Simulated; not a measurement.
Start from `C[CH2][AlH][I]` and change one element to get `C[CH2][AlH][Br]`.

PBE0-D4/def2-TZVP geometries, multiplicity 1. Each molecule was computed in one conformer, which needn't be the lowest.

Elements past krypton have def2 core potentials. Scalar relativity is left out up to krypton.

| property | `C[CH2][AlH][I]` |
| --- | --- |
| LUMO energy (PBE/def2-TZVPP) / eV | -2.15 |
| HOMO–LUMO gap (PBE0/def2-TZVPP) / eV | 6.02 |
| HOMO energy (ωB97M-V/def2-TZVPP) / eV | -9.55 |
| LUMO energy (B3LYP/def2-TZVPP) / eV | -1.59 |
| HOMO–LUMO gap (PBE/def2-TZVPP) / eV | 4.15 |
| size of the dipole moment (PBE/def2-TZVPP) / D | 1.75 |

Task: Give the same properties after the change, and the shifts. (An estimate is asked.)

Result: the program gave:
```csv
property,`C[CH2][AlH][Br]`,shift
LUMO energy (PBE/def2-TZVPP) / eV,-2.00,0.15
HOMO–LUMO gap (PBE0/def2-TZVPP) / eV,6.51,0.49
HOMO energy (ωB97M-V/def2-TZVPP) / eV,-9.94,-0.39
LUMO energy (B3LYP/def2-TZVPP) / eV,-1.45,0.14
HOMO–LUMO gap (PBE/def2-TZVPP) / eV,4.52,0.37
size of the dipole moment (PBE/def2-TZVPP) / D,1.86,0.11
```

With PBE0 the HOMO falls by 0.32 eV and the LUMO rises by 0.16 eV, so the gap widens by about 0.48 eV. PBE moves the HOMO by -0.22 eV and ωB97M-V by -0.39 eV. Dipoles are sizes alone; their direction can turn.

B3LYP here is the variant with VWN-RPA as its local correlation; programs differ in this.

Spin–orbit coupling is left out; it splits and shifts lone-pair levels of the heavy atoms by tenths of an eV.

Positive LUMOs are unbound, so they and the gaps depend on the basis.

Wall times of runs on species here (10 atoms): PBE0-D4/def2-TZVPP single point (2 runs), 1.6 to 3.2 s each; B97M-V/def2-TZVPP single point, 3.9 s; wB97M-V/def2-TZVPP single point (2 runs), 5.5 to 13 s each; PBE0-D4/def2-TZVP relaxation (2 runs), 15 to 20 s each; PBE0-D4/def2-TZVP vibrational analysis, 74 s. They ran on 4 threads of Arm Neoverse V1 (where recorded). Some hosts were shared with other jobs. The program was a development build.
